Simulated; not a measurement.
Reactions of CH$_{6}$AlClSi, SMILES `[CH3][Al]([SiH3])[Cl]`.

Computed with an electronic-structure code on PBE0-D4/def2-TZVP structures; ΔE is electronic, products minus reactants. CCSD(T)/CBS adds triple-zeta CCSD(T) − MP2 to the extrapolated MP2 energy (def2 sets, frozen cores). This one scheme is used for every species. For Ge, Se outer-core shells are correlated without core-valence functions, which leaves a few kJ/mol of doubt a bond. Scalar relativity is left out up to krypton. One conformer a species, not always the lowest.

Problem. Order these by ΔE at CCSD(T)/CBS, lowest first. (Best estimate.)
A. `[CH3][Al]([SiH3])[Cl]` + `[AlH3]` → `[CH3][Al]([AlH2])[SiH3]` + HCl
B. `[CH3][Al]([SiH3])[Cl]` + `OCS` → `[SiH3]OCS` + `[CH3][AlH][Cl]`
C. `[CH3][Al]([SiH3])[Cl]` + `B[SiH2]N` → `B[SiH2]N[SiH3]` + `[CH3][AlH][Cl]`
D. `[CH3][Al]([SiH3])[Cl]` + `OC(O)=S` → `OC(=S)O[SiH3]` + `[CH3][AlH][Cl]`
E. `[CH3][Al]([SiH3])[Cl]` + `[NH2][Ge][SH]` → `C[S][Ge][NH2]` + `[SiH3][AlH][Cl]`
F. `[CH3][Al]([SiH3])[Cl]` + `OPS` → `OP([SiH3])S` + `[CH3][AlH][Cl]`
G. `[CH3][Al]([SiH3])[Cl]` + `C#C[SeH]` → `C#C[Se][SiH3]` + `[CH3][AlH][Cl]`
H. `[CH3][Al]([SiH3])[Cl]` + `OBO` → `COBO` + `[SiH3][AlH][Cl]`

Solution. D (-87.7 kJ/mol), B (-79.5 kJ/mol), G (-57.3 kJ/mol), C (-46.8 kJ/mol), F (-1.0 kJ/mol), E (+64.2 kJ/mol), H (+104.0 kJ/mol), A (+170.1 kJ/mol).

Largest T1 diagnostic: 0.016, for `OC(O)=S`.

Wall times of runs on species here (2 to 12 atoms): PBE0-D4/def2-TZVP relaxation (20 runs), 0.65 s to 2 min each on 2 to 4 threads, plus one NVIDIA H100 GPU for one of the runs; PBE0-D4/def2-TZVP vibrational analysis (16 runs), 1.5 s to 2.3 min each on 2 to 4 threads. They ran on various AMD EPYC, Arm Neoverse and Intel Xeon processors (where recorded). Some hosts and some GPUs were shared with other jobs. The program was a development build.
